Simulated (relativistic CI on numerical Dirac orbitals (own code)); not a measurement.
Sensitivity of the levels of Np LXXXI to α

Computed by Dirac-Coulomb-Breit CI, KLI orbitals optimised for each configuration, derivatives by finite differences, unscaled Slater integrals, QED left out (own radial code, finite nucleus).

Configurations in the expansion (outside the closed core [Ne]): 3s2.3p, 3s2.3d, 3s.3p2, 3p3, 3s.3p.3d, 3p.3d2, 3s.3d2, 3p2.3d. Levels of other configurations are missing.

With x = (α/α₀)² − 1 an excitation energy changes as ω = ω₀ + qx; K = 2q/ω₀ is the relative enhancement. Terms are leading LS components, so labels can repeat.

Lowest level 3s2.3p 2P°_1/2.

```
           Level  ω₀ (cm⁻¹)   q (cm⁻¹)
   3s.3p2 4P_1/2    2085558     823200
  3s2.3p 2P°_3/2    8996340  1.273e+07
   3s.3p2 4P_3/2   10724863  1.347e+07
   3s.3p2 2D_5/2   10932810  1.349e+07
   3s.3p2 2D_3/2   11094133  1.329e+07
   3s.3p2 2P_1/2   11268509  1.353e+07
   3s2.3d 2D_3/2   11620398  1.321e+07
3s.3p.3d 4F°_3/2   12991815  1.369e+07
3s.3p.3d 4F°_5/2   13215381  1.367e+07
     3p3 2P°_3/2   13224666  1.409e+07
   3s2.3d 2D_5/2   13337772  1.493e+07
3s.3p.3d 4D°_1/2   13527123  1.377e+07
3s.3p.3d 4D°_3/2   13674864    1.4e+07
```

At this charge energies of transitions that change n are usually good to better than 1 %, and those within a shell (Δn = 0) to a few per cent.

Which transition from the lowest level has the largest |K|?

3s2.3p 2P°_3/2 at 8996340 cm⁻¹, K = 2.83.
